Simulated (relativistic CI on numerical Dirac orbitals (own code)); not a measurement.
Calculated at this level of theory: Dirac-Coulomb-Breit CI, separate exchange-only KLI orbitals for each configuration, a model potential for QED, unscaled Slater integrals (own radial code, finite nucleus).

The strongest absorption lines from the ground level of an ion, among the configurations computed and to levels below about 57.3 eV (vacuum wavelength in Å, gf): 220.59 (0.76), 221.91 (0.24), 225.89 (0.36), 255.46 (1.2), 317.82 (1.5), 320.74 (1.6), 328.61 (0.64), 330.55 (0.17).

Which ion is it?
A. Ts XIII
B. Nh IX
C. Mc XI
D. Rg VII

C. Mc XI has 105 electrons and the ground level 6s2 6p6 6d5 4P_5/2; the strongest line goes to 6s2 6p6 6d4 7p 2F°_7/2. The pattern of lines fixes the number of electrons, and along that sequence the line energies rise steadily with the charge (about as its square where n changes within one kind of shell, about linearly where n is kept but much faster in heavy ions where fine structure, which grows about as Z⁴, sets the gap, and irregularly where shells cross), which fixes Z. Configurations outside the model, such as inner-shell arrays, can give stronger lines. At this charge energies of transitions that change n are usually good to better than 1 %, and those within a shell (Δn = 0) to a few per cent. Terms inside the open d or f shell come out 10 to 20 % too wide with unscaled integrals. Levels and lines within the n = 5 or 6 shells can be off by up to 10 % or somewhat more, and those that change n by about 2 %, since core polarisation is missing.

LS names give the leading component of a level, which can be under half, so a name can repeat, a term be missing and a line seem to break the LS rules.

The run behind this needed 3.8 s on one thread of Arm Neoverse N1. The host was shared with other jobs, which can slow a run.
